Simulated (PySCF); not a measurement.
Levels of Db⁹²⁺ from EOM-EA-GCCSD

Reference: closed-shell Db⁹³⁺, [Ne] 3s2; one electron is added. Calculated with PySCF 2.14, two-component X2C-1e with screened spin-orbit coupling, an even-tempered Gaussian basis (16 s from 16 bohr⁻², ratio 2.6; 15 p from 20 bohr⁻², ratio 2.6; 6 d from 21 bohr⁻², ratio 2.8; 4 f from 280 bohr⁻², ratio 2.8); frozen 1s2; the 48 highest virtual spinors dropped; of the others 54 kept and the rest restored at second order. No Breit or QED terms. Binding energies in eV.

```json
{"level": "3p1/2", "Koopmans": "16422.6", "second order": "16423.4", "EOM-CCSD": "16422.3"}
{"level": "3p3/2", "Koopmans": "14294.8", "second order": "14297.5", "EOM-CCSD": "14297.8"}
{"level": "3d3/2", "Koopmans": "13940.1", "second order": "13954.3", "EOM-CCSD": "13912.2"}
{"level": "3d5/2", "Koopmans": "13532.2", "second order": "13530.4", "EOM-CCSD": "13532.2"}
```

Electric-dipole lines between these computed levels:

```tsv
lower	upper	ΔE (eV)	vacuum wavelength (nm)
3p1/2	3d3/2	2510.0	0.4940
3p3/2	3d3/2	385.56	3.216
3p3/2	3d5/2	765.63	1.619
```

In EOM-CCSD the overlap with the one-orbital guess is low for 3d3/2 (weight 0.60). That can mean mixing with two-particle, one-hole states, where second order and EOM-CCSD lose accuracy, or only a rotation among the degenerate components of the shell; the terms of those configurations are not listed.

For comparison, the ionisation energy of Db⁹²⁺ is 16400 ± 400 eV (theoretical estimate listed by NIST; NIST Atomic Spectra Database, ionization energies).

Only part of the computed levels is shown.
